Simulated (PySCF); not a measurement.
PySCF input (B3PW91/6-31G* (5d)) for AlH in its lowest triplet, an excited state (the ground state is a closed-shell singlet):

```python
from pyscf import gto, dft

mol = gto.M(
    atom='''
    Al   -0.00000000   -0.00000000   -0.11472573
    H     0.00000000    0.00000000    1.49143454
    ''',
    basis='6-31g*',
    charge=0,
    spin=2,
    symmetry='C2v',
    verbose=4,
)

mf = dft.UKS(mol, xc='b3pw91')
mf.grids.level = 3
mf.conv_tol = 1e-9
mf.max_cycle = 100
mf.max_memory = 1500
mf.kernel()
if not mf.converged:
    mf = mf.newton()
    mf.kernel(mf.make_rdm1())
mf.dip_moment()
```

From the last part of the output:

```
alpha HOMO (B1) = -0.15092348927432  LUMO (B2) = -0.0940602576795809
beta  HOMO (A1) = -0.367927465948582  LUMO (A1) = -0.137733616629622
  HOMO = -0.150923489274  LUMO = -0.13773361663  gap/eV = 0.35891
cycle= 3 E= -242.863811045088  delta_E= -0.00117  |g|= 0.00928  |ddm|= 0.0736
alpha HOMO (B1) = -0.150262899087474  LUMO (B2) = -0.0922274053574922
beta  HOMO (A1) = -0.361969491717492  LUMO (A1) = -0.13193786660577
  HOMO = -0.150262899087  LUMO = -0.131937866606  gap/eV = 0.49865
cycle= 4 E= -242.863936610101  delta_E= -0.000126  |g|= 0.00141  |ddm|= 0.0243
alpha HOMO (B1) = -0.150969189974397  LUMO (B2) = -0.0928509182000068
beta  HOMO (A1) = -0.36341483102972  LUMO (A1) = -0.132145976189155
  HOMO = -0.150969189974  LUMO = -0.132145976189  gap/eV = 0.51221
cycle= 5 E= -242.86394326841  delta_E= -6.66e-06  |g|= 0.000604  |ddm|= 0.00574
alpha HOMO (B1) = -0.151021914223059  LUMO (B2) = -0.0929149818974577
beta  HOMO (A1) = -0.363344492697812  LUMO (A1) = -0.131993939729143
  HOMO = -0.151021914223  LUMO = -0.131993939729  gap/eV = 0.51778
cycle= 6 E= -242.86394438477  delta_E= -1.12e-06  |g|= 0.000132  |ddm|= 0.00262
alpha HOMO (B1) = -0.151032090228356  LUMO (B2) = -0.092917773236519
beta  HOMO (A1) = -0.363347536003461  LUMO (A1) = -0.131956880174393
  HOMO = -0.151032090228  LUMO = -0.131956880174  gap/eV = 0.51906
cycle= 7 E= -242.863944441448  delta_E= -5.67e-08  |g|= 1.61e-05  |ddm|= 0.000684
alpha HOMO (B1) = -0.15103205956203  LUMO (B2) = -0.0929158977619932
beta  HOMO (A1) = -0.363337790872787  LUMO (A1) = -0.131958942385593
  HOMO = -0.151032059562  LUMO = -0.131958942386  gap/eV = 0.51901
cycle= 8 E= -242.863944442062  delta_E= -6.14e-10  |g|= 1.74e-06  |ddm|= 7.71e-05
alpha HOMO (B1) = -0.151032462662825  LUMO (B2) = -0.092916207317388
beta  HOMO (A1) = -0.363338616632511  LUMO (A1) = -0.131959483893757
  HOMO = -0.151032462663  LUMO = -0.131959483894  gap/eV = 0.51900
Extra cycle  E= -242.863944442068  delta_E= -5.97e-12  |g|= 5.51e-07  |ddm|= 5.92e-06
converged SCF energy = -242.863944442068  <S^2> = 2.0022953  2S+1 = 3.0015298
Dipole moment(X, Y, Z, Debye):  0.00000,  0.00000, -0.61660
```
